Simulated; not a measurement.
Polarisability of neutral bohrium, [Rn] 5f14 6d5 7s2, at imaginary frequency. All-electron calculation, scalar-relativistic Kohn-Sham, LB94 model potential, spin-polarised, spherical densities, finite nucleus; open shells are filled with parallel spins first (spin-orbit coupling, left out, can overturn this in heavy ions); Fermi nuclear charge, rms radius 5.97 fm (estimated from 0.836 A^(1/3) + 0.57 fm). Program: a radial shooting solver on a logarithmic mesh with Libxc functionals. Response by self-consistent Sternheimer equations with the Hartree and adiabatic LDA kernel, the relativistic mass of each level held fixed and spin-orbit coupling left out.

w (hartree)  alpha1(iw) (bohr^3)
0.00266                    44.03
0.0143                     43.92
0.0360                     43.35
0.0697                     41.66
0.118                      38.14
0.186                      32.65
0.280                      25.92
0.413                      19.13
0.605                      13.24
0.892                      8.626
1.35                       5.276
2.12                       2.977
3.59                       1.483
6.94                      0.5808
17.5                      0.1318

Static values: alpha1 = 44.03 bohr^3 (6.525 angstrom^3; uncoupled 91.23). C6 = 540.3, triple-dipole C9 = 16230 atomic units. One-pole (London) frequency 4 C6 / (3 alpha1^2) = 0.372 hartree, against 0.355 for minus the highest occupied eigenvalue. Recommended static value: 38 bohr^3 (Schwerdtfeger and Nagle, 2023 table).

The run behind this took 5.2 s (wall time) on one thread (processor not recorded).
